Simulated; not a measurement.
Total energies of C2H3F3Ge (`C=[CH][Ge]([F])([F])[F]`).

```json
{"atom": "C1", "x (Å)": "0.703", "y (Å)": "0.701", "z (Å)": "-1.238"}
{"atom": "C2", "x (Å)": "0.177", "y (Å)": "-0.393", "z (Å)": "-0.701"}
{"atom": "Ge3", "x (Å)": "-0.533", "y (Å)": "-0.350", "z (Å)": "1.064"}
{"atom": "F4", "x (Å)": "-0.379", "y (Å)": "1.213", "z (Å)": "1.750"}
{"atom": "F5", "x (Å)": "0.231", "y (Å)": "-1.425", "z (Å)": "2.156"}
{"atom": "F6", "x (Å)": "-2.196", "y (Å)": "-0.750", "z (Å)": "1.163"}
{"atom": "H7", "x (Å)": "1.111", "y (Å)": "0.692", "z (Å)": "-2.244"}
{"atom": "H8", "x (Å)": "0.748", "y (Å)": "1.643", "z (Å)": "-0.702"}
{"atom": "H9", "x (Å)": "0.138", "y (Å)": "-1.329", "z (Å)": "-1.248"}
```

Total charge 0; spin multiplicity 1. Correlated methods include outer-core shells of Ge, which these sets cover unevenly. Scalar relativity is left out up to krypton. The structure was optimised at the PBE0-D4/def2-TZVP level. It is one conformer, not always the lowest. Basis def2-TZVPP.

RPA on PBE orbitals: Hartree–Fock energy of these orbitals -2451.35530 Eh, correlation -1.99201 Eh (frozen core).

```csv
functional,energy without D4 (Eh),D4 term (kJ/mol)
LDA (SPW92),-2449.03483,–
revPBE,-2454.52776,-54.5
```

(1) Give the same for PBE, BLYP, r2SCAN, B97M-V, PBE0, B3LYP, r2SCANh, r2SCAN0, HSE06 (plane-wave form), BHLYP, CAM-B3LYP, LC-ωPBE, ωB97X-V, ωB97M-V, B2PLYP, PBE-QIDH. (Estimate.)

B3LYP takes the VWN-RPA correlation (the form of Gaussian; ORCA's B3LYP/G). HSE06 is the plane-wave form, built on full-range PBE exchange. The double hybrids freeze the cores in their second-order part.

## Answers

(1) The program gave:
| functional | energy without D4 (Eh) | D4 term (kJ/mol) |
| --- | --- | --- |
| PBE | -2454.11630 | -18.3 |
| BLYP | -2454.82174 | -40.2 |
| r2SCAN | -2454.64520 | -4.4 |
| B97M-V | -2454.32819 | – |
| PBE0 | -2454.17577 | -15.4 |
| B3LYP | -2454.86790 | -29.5 |
| r2SCANh | -2454.61646 | -4.7 |
| r2SCAN0 | -2454.57544 | -5.2 |
| HSE06 (plane-wave form) | -2454.16018 | -14.4 |
| BHLYP | -2454.64617 | -22.8 |
| CAM-B3LYP | -2454.83526 | -15.6 |
| LC-ωPBE | -2454.33043 | – |
| ωB97X-V | -2454.50810 | – |
| ωB97M-V | -2454.60337 | – |
| B2PLYP | -2454.23266 | – |
| PBE-QIDH | -2453.80802 | – |

LC-ωPBE has ω = 0.4 bohr⁻¹.

Wall-clock times of runs on this molecule (9 atoms): PBE0-D4/def2-TZVPP single point, 2.2 s; LC-wPBE/def2-TZVPP single point, 2.6 s; B97M-V/def2-TZVPP single point, 4.9 s; wB97M-V/def2-TZVPP single point, 7.5 s; PBE0-D4/def2-TZVP relaxation, 22 s; PBE0-D4/def2-TZVP vibrational analysis, 2.1 min. They ran on 4 threads of Intel Xeon Platinum 8488C. The hosts were shared with other jobs. The program was a development build.
